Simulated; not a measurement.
Correlation energies from several functionals, in hartree. Species: Hg [Hg]; Lr3+ [Rn] 5f14; Fr [Rn] 7s1; Lu3+ [Xe] 4f14. All-electron calculation, non-relativistic Kohn-Sham, exchange-only PBE, spin-polarised, spherical densities, point nucleus. Program: a radial shooting solver on a logarithmic mesh with Libxc functionals. Every spin shell is full or empty, so the densities are truly spherical. Functionals are evaluated on that one density, not self-consistently.

| functional | Hg | Lr3+ | Fr | Lu3+ |
|---|---|---|---|---|
| PW92 | -8.3189 | -10.978 | -9.0754 | -7.1102 |
| VWN5 | -8.3526 | -11.021 | -9.1113 | -7.1401 |
| PZ | -8.3258 | -10.992 | -9.0861 | -7.1140 |
| Wigner | -4.3248 | -5.4638 | -4.6654 | -3.6998 |
| Chachiyo | -8.2273 | -10.869 | -8.9789 | -7.0305 |
| PBEsol | -5.4845 | -7.3596 | -6.0012 | -4.6297 |
| AM05 | -7.8375 | -10.406 | -8.5615 | -6.6841 |
| OP (B88) | -4.2533 | -5.5623 | -4.6114 | -3.6430 |
| revTPSS | -4.9408 | -6.6578 | -5.4074 | -4.1612 |
| SCAN | -4.9418 | -6.6760 | -5.3960 | -4.1777 |
| r2SCAN | -4.9575 | -6.6775 | -5.4165 | -4.1940 |
| B95 | -6.0704 | -8.2967 | -6.6720 | -5.1352 |
| Tao-Mo | -4.7897 | -6.5013 | -5.2463 | -4.0304 |

Cost: 4 timed runs behind this needed 0.25 to 0.32 s of wall time each, on one thread (processor not recorded).
